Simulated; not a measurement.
A nudged elastic band was laid between two geometries of CH₅AlF₂ (9 atoms, charge 0, multiplicity 1).

Computed with RKS BHLYP/6-31G* in the program.

```json
{"movable images": "5", "climbing image": "yes", "spring": "5.0 eV/Å²", "optimiser": "quadratic models (default)", "start path": "through a guess of the saddle point", "force threshold": "0.05 eV/Å", "iteration limit": "60", "end points": "relaxed"}
```

First end point:

```xyz
9
Properties=species:S:1:pos:R:3
Al -0.113 0.058 0.156
H -0.148 0.329 1.730
F 1.356 0.358 -0.547
C -1.709 0.029 -0.956
H -2.543 -0.463 -0.457
H -2.036 1.040 -1.195
H -1.543 -0.481 -1.903
F 0.203 -1.906 0.604
H 0.340 -1.862 1.530
```

Last end point:

```xyz
9
Properties=species:S:1:pos:R:3
Al 0.070 -0.709 -0.477
H -0.176 0.191 2.105
F 1.432 0.157 -0.769
C -1.676 -0.062 -0.990
H -2.438 -0.831 -0.891
H -1.972 0.779 -0.364
H -1.681 0.291 -2.019
F 0.303 -2.181 0.212
H -0.057 -0.534 2.154
```

What changes between the two ends?

Bonds broken: Al1–H2, F8–H9. Bonds formed: H2–H9. CH5AlF2 becomes CH3AlF2 + H2.

Give the energies along the band, and the barrier.

It converged. The highest image is number 1 of 0 to 6, 3.8 kcal/mol above the first end and 37.3 kcal/mol above the last; the last end lies 33.5 kcal/mol below the first. A vibrational analysis at the climbing image gives one clearly imaginary mode, 842i cm⁻¹: a first-order saddle point. The orbitals stay closed-shell, which can raise the energy where a bond breaks towards radicals; this wasn't checked here.

```csv
image,path coordinate (Å),energy (kcal/mol),Al1–H2 (Å),F8–H9 (Å),H2–H9 (Å)
0,0.00,0.0,1.60,0.94,2.25
1,0.83,3.8,1.70,1.06,1.21
2,1.36,-21.3,1.95,1.62,0.78
3,1.89,-32.4,2.31,2.16,0.74
4,2.43,-33.6,2.64,2.57,0.74
5,2.96,-33.6,2.68,2.59,0.74
6,3.49,-33.5,2.75,2.57,0.74
```

What is the geometry of the highest image?


```xyz
9
Properties=species:S:1:pos:R:3
Al -0.054 -0.161 0.034
H -0.114 -0.118 1.733
F 1.379 0.420 -0.526
C -1.705 0.008 -0.956
H -2.536 -0.480 -0.450
H -1.977 1.053 -1.096
H -1.617 -0.435 -1.947
F 0.284 -1.913 0.665
H 0.145 -1.273 1.504
```

What are the harmonic wavenumbers there?

842i, 75, 160, 210, 260, 481, 569, 661, 739, 793, 907, 1193, 1199, 1344, 1541, 1543, 1690, 2251, 3129, 3201, 3207 cm⁻¹.

Run time: 3.7 min on 1 thread of Arm Neoverse V2, on a shared host, peak memory 0.14 GiB.
